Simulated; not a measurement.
A set of 12 reactions (redistribution), with CCSD(T)/CBS values in kJ/mol:

```
                                                                                           reaction      ΔE
                                   `O[SiH2]SS` + `[Br][InH][Br]` → `O[SiH3]` + `S[S][In]([Br])[Br]`   -10.2
                  `F[SiH2]C[SiH2]F` + `[F][AlH][NH][SiH3]` → `F[SiH2][AlH][NH][SiH3]` + `FC[SiH2]F`   335.8
        `CC[SiH]([SiH3])Cl` + `[F][Al]1[CH2][SiH2]1` → `CC[SiH](F)[SiH3]` + `[Cl][Al]1[CH2][SiH2]1`   -10.7
                    `[AlH2][CH2][InH2]` + `CC[N](C)[AlH2]` → `CC[N](C)[InH2]` + `[AlH2][CH2][AlH2]`    46.1
              `F[SiH2][CH2][GeH3]` + `C[SiH2]C[SiH2]Cl` → `C[SiH2][CH2][GeH3]` + `F[SiH2]C[SiH2]Cl`     3.7
`[F][Sn]([F])([F])[Cl]` + `[F][Ge]([F])([F])[I]` → `[F][Sn]([F])([Cl])[I]` + `[F][Ge]([F])([F])[F]`   -48.4
                                                  `FC[Se][SiH3]` + `BSBC` → `CBS[SiH3]` + `B[Se]CF`   -15.0
                                            `CB(O)Br` + `CC[BH][GeH3]` → `CCB(O)Br` + `C[BH][GeH3]`    10.7
                                             `C[O][Mg][Br]` + `[SnH4]` → `[MgH][Br]` + `C[O][SnH3]`   101.8
                                      `BC1=CB1` + `CO[SiH2]S[SiH3]` → `BO[SiH2]S[SiH3]` + `CC1=CB1`  -155.1
     `Cl[Si](Cl)(Br)Br` + `[CH3][Ge]([OH])([F])[F]` → `O[Si](Cl)(Br)Br` + `[CH3][Ge]([F])([F])[Cl]`   -39.6
                            `CN[SiH](C)N` + `N[SiH]([SiH3])Br` → `C[SiH](N)Br` + `CN[SiH](N)[SiH3]`     3.0
```

Program: an electronic-structure code. Geometries: PBE0-D4/def2-TZVP. ΔE: electronic, gas phase. CCSD(T)/CBS is the MP2 limit (def2-TZVPP, def2-QZVPP) plus CCSD(T) − MP2 in def2-TZVPP, frozen cores. DFT in def2-TZVPP. B3LYP here is the variant with VWN-RPA as its local correlation; programs differ in this. def2 core potentials past Kr. For Br, Ge, I, In, Mg, Se, Sn outer-core shells are correlated without core-valence functions, which leaves a few kJ/mol of doubt a bond. Scalar relativity is left out up to krypton. One conformer a species, not always the lowest.

Question: Give the mean, mean absolute and largest difference (level minus CCSD(T)/CBS, kJ/mol) for: PBE-D4, PBE0-D4, ωB97X-V, r2SCAN, PBE0, B3LYP, MP2/def2-TZVPP, SCS-MP2/def2-TZVPP, CCSD(T)/def2-TZVPP, HF/def2-QZVPP, MP2/def2-QZVPP, SCS-MP2/def2-QZVPP, MP2/CBS(def2), CCSD/CBS(def2). (Estimate.)

Answer: Computed: 
```json
{"level": "PBE-D4", "mean": "-0.8", "mean absolute": "7.4", "largest": "-36.7"}
{"level": "PBE0-D4", "mean": "-0.5", "mean absolute": "4.5", "largest": "-24.7"}
{"level": "ωB97X-V", "mean": "-0.5", "mean absolute": "4.0", "largest": "-16.9"}
{"level": "r2SCAN", "mean": "0.7", "mean absolute": "4.0", "largest": "12.0"}
{"level": "PBE0", "mean": "-0.4", "mean absolute": "4.8", "largest": "-24.1"}
{"level": "B3LYP", "mean": "-1.3", "mean absolute": "4.3", "largest": "-18.5"}
{"level": "MP2/def2-TZVPP", "mean": "1.6", "mean absolute": "3.7", "largest": "17.9"}
{"level": "SCS-MP2/def2-TZVPP", "mean": "0.1", "mean absolute": "2.6", "largest": "7.1"}
{"level": "CCSD(T)/def2-TZVPP", "mean": "-0.7", "mean absolute": "1.6", "largest": "4.6"}
{"level": "HF/def2-QZVPP", "mean": "-3.9", "mean absolute": "8.7", "largest": "-34.2"}
{"level": "MP2/def2-QZVPP", "mean": "2.1", "mean absolute": "3.7", "largest": "21.4"}
{"level": "SCS-MP2/def2-QZVPP", "mean": "0.6", "mean absolute": "2.9", "largest": "10.9"}
{"level": "MP2/CBS(def2)", "mean": "2.3", "mean absolute": "3.8", "largest": "22.2"}
{"level": "CCSD/CBS(def2)", "mean": "-0.1", "mean absolute": "1.7", "largest": "-6.4"}
```

The largest T1 diagnostic in the set is 0.016, for `CC[N](C)[InH2]` (customary mark 0.02).

CCSD(T)/CBS is a level of theory with its own doubt, and the functionals carry their triple-zeta basis error, so these figures describe this set and don't rank the functionals.

Wall times of runs on species here (3 to 15 atoms): PBE-D4/def2-TZVPP single point (48 runs), 0.66 to 8.5 s each on 2 to 8 threads, plus one NVIDIA H100 GPU for 4 of the runs; PBE0-D4/def2-TZVPP single point (48 runs), 0.6 to 11 s each on 2 to 8 threads, plus one NVIDIA H100 GPU for 4 of the runs; wB97X-V/def2-TZVPP single point (48 runs), 1.8 to 23 s each on 2 to 8 threads, plus one NVIDIA H100 GPU for 4 of the runs; MP2/def2-QZVPP single point (44 runs), 4 to 35 s each on 2 to 8 threads, plus one NVIDIA H100 GPU for 6 of the runs; CCSD(T)/def2-TZVPP single point (48 runs), 2.1 s to 14 min each on 2 to 8 threads, plus one NVIDIA H100 GPU for 7 of the runs; PBE0-D4/def2-TZVP vibrational analysis (39 runs), 7 s to 4.4 min each on 2 to 8 threads, plus one NVIDIA H100 GPU for 2 of the runs. They ran on various AMD EPYC, Arm Neoverse and Intel Xeon processors (where recorded). Some hosts and some GPUs were shared with other jobs. The program was a development build.
